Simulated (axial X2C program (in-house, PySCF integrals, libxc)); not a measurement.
**Testing model relations on NbAt⁻**

A bond curve at the PBE0 level, with spin–orbit coupling, was computed with an in-house all-electron X2C program for linear molecules (integrals from PySCF) (basis At dyall-av2z [11s13p10d5f], Nb dyall-av2z [10s11p8d2f] (cores contracted in-house)) for the state Ω = 5/2 (⟨Sz⟩ = 2.50, ⟨Lz⟩ = 0.00 at PBE0). Its fit gives Re = 2.9597 Å, ωe = 126.0 cm⁻¹, ωexe = 0.44 cm⁻¹ and αe = 1.262e-04 cm⁻¹; the masses are 209.9871 and 92.9064 u. Two-component means X2C with spin–orbit coupling and atomic mean-field Coulomb and Gaunt terms.

Task: Find the reduced mass, Be and the force constant.

Result: From the PBE0 values: μ = 64.4093 u. Be = 16.8576/(μ Re²) = 0.02988 cm⁻¹. k = 5.8918×10⁻⁷ μ ωe² = 0.602 mdyn/Å.

Task: A Morse curve ties αe to the other constants (Pekeris). How well does that hold?

Result: αe(Morse) = 6Be²/ωe × (√(ωexe/Be) − 1) = 1.206e-04 cm⁻¹; the PBE0 curve gives 1.262e-04 cm⁻¹, a ratio of 0.96.

Task: Estimate the centrifugal constant by the Kratzer relation.

Result: D = 4Be³/ωe² = 6.72e-09 cm⁻¹.

Task: Where do the fundamental and the first overtone lie?

Result: ν(1←0) = ωe − 2ωexe = 125.1 cm⁻¹; ν(2←0) = 2ωe − 6ωexe = 249.4 cm⁻¹.

One determinant describes the state; a PBE0 search over occupations chose it and may have missed a lower one. Density functionals use the spin component along the axis (collinear). PBE0 can misorder states that lie within some tenths of an eV, so this need not be the ground state of the molecule. The nearest other 2c determinant of the search, Ω = 3/2, lies 0.20 eV up at the distance of the search. With several unpaired electrons one determinant need not be a pure state. The highest occupied level of some functionals is positive through self-interaction error; at Hartree–Fock it is bound. This is the top spin component of a Σ state; components of lower Ω are not single determinants and can lie lower.

Time and hardware: the run behind this (2 atoms in its input) took 26 s (wall time) on one thread of Arm Neoverse N1. The host was shared with other jobs, which can slow a run.
